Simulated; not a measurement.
Values are calculated unless marked as measured or tabulated.
Md, configuration [Rn] 5f13 7s2 (the NIST ground configuration).

Code: a radial shooting solver on a logarithmic mesh with Libxc functionals. Model: Dirac Kohn-Sham, PBEsol, spin-unpolarised, spherical densities, finite nucleus; open shells fill j = l - 1/2 first; Fermi nuclear charge, rms radius 5.89 fm (estimated from 0.836 A^(1/3) + 0.57 fm).

Energy parts (hartree):
part                       energy
total                 -35802.8573
kinetic                46405.8679
electron-nucleus      -94830.1130
Hartree                13185.0064
exchange-correlation    -563.6186

Orbitals (lengths in bohr, moments of r in powers of bohr; r(90%) holds 90 % of the orbital's charge):
orbital  occ.  eigenvalue (hartree)  r(90%)  small-component weight
1s1/2       2             -5355.070  0.0221                1.59e-01
2s1/2       2             -1037.490  0.0777                3.82e-02
2p1/2       2             -1005.500  0.0666                3.85e-02
2p3/2       4             -779.3034  0.0819                3.11e-02
3s1/2       2             -269.3382   0.189                1.33e-02
3p1/2       2             -254.2923   0.181                1.33e-02
3p3/2       4             -200.9184   0.209                1.11e-02
3d3/2       4             -177.2002   0.186                1.10e-02
3d5/2       6             -167.0222   0.194                1.05e-02
4s1/2       2             -72.08209   0.394                5.00e-03
4p1/2       2             -65.02450   0.394                4.91e-03
4p3/2       4             -50.46749   0.448                4.07e-03
4d3/2       4             -39.32061   0.449                3.85e-03
4d5/2       6             -36.75090   0.464                3.66e-03
4f5/2       6             -22.05585   0.456                3.31e-03
4f7/2       8             -21.33766   0.463                3.23e-03
5s1/2       2             -16.57250   0.785                1.75e-03
5p1/2       2             -13.62793   0.813                1.65e-03
5p3/2       4              -9.81761   0.930                1.33e-03
5d3/2       4              -5.50761    1.04                1.10e-03
5d5/2       6              -4.94650    1.08                1.03e-03
6s1/2       2              -2.25527    1.76                4.19e-04
6p1/2       2              -1.37880    1.99                3.33e-04
6p3/2       4              -0.80800    2.46                2.21e-04
5f5/2       6              -0.23705    1.73                5.51e-04
5f7/2       7              -0.15848    1.83                5.16e-04
7s1/2       2              -0.15154    5.64                3.74e-05

The highest occupied level is 7s1/2 at -4.124 eV. For comparison, the ionisation energy in NIST's Atomic Spectra Database is 6.6 eV (semi-empirical). In exact Kohn-Sham theory the highest level is minus the ionisation energy, but local and semilocal functionals leave it too shallow, through self-interaction and a potential that decays too fast; potentials with the right tail come closer. The density falls to 0.001 e/bohr^3 at r = 4.98 bohr. Summed over all electrons, <r^2> = 86.15 bohr^2, which gives a Langevin (diamagnetic) susceptibility term of -68.2 x 10^-6 cm^3/mol.

Beside tabulated values, note that spin-unpolarised runs miss the spin-polarisation part of the exchange energy of open shells.

The run behind this took 0.23 s of wall time on one thread (processor not recorded).
